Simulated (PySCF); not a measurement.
## From computed data to an observable: dipole moment from atomic charges

Ga(F)2(Cl)(NH3) (ClF2GaH3N), SMILES N.[Cl][Ga]([F])[F] (of its parts, which are bonded in the computed structure), neutral, multiplicity 1. Atoms are numbered in the order given.

```xyz
8

Ga     0.1969     0.1916     0.0000
F      0.7692     0.9360     1.4865
F      0.7692     0.9360    -1.4865
Cl    -0.1126    -1.9357     0.0000
N     -1.7073     0.9686     0.0000
H     -2.4187     0.2364     0.0000
H     -1.8332     1.5508    -0.8300
H     -1.8332     1.5508     0.8300
```
Charge 0, spin multiplicity 1.

Coordinates come from a PBE0-D3(BJ)/def2-SVP optimisation. The structure was generated by enumeration; whether it is a known compound was not checked.

Charges (e) from B3LYP/def2-TZVP (PySCF):

```tsv
atom	ESP fit	IAO
Ga1	0.917	1.161
F2	-0.428	-0.559
F3	-0.428	-0.559
Cl4	-0.321	-0.352
N5	-0.953	-0.615
H6	0.379	0.306
H7	0.417	0.309
H8	0.417	0.309
```

The dipole moment of the full density is 6.33 D.

### Question
What dipole moment does each set of point charges give, and which comes closer to that of the density?

### Answer

μ = Σ q r, and 1 e Å = 4.8032 D.
ESP fit: Σ q r = (-1.260, 0.456, 0.000) e Å, |μ| = 6.44 D.
IAO: Σ q r = (-1.415, 0.292, 0.000) e Å, |μ| = 6.94 D.
ESP fit comes closer in size. Point charges leave out the atoms' own dipoles (lone pairs, polarised bonds); fits to the potential absorb them, partitions of the density don't.
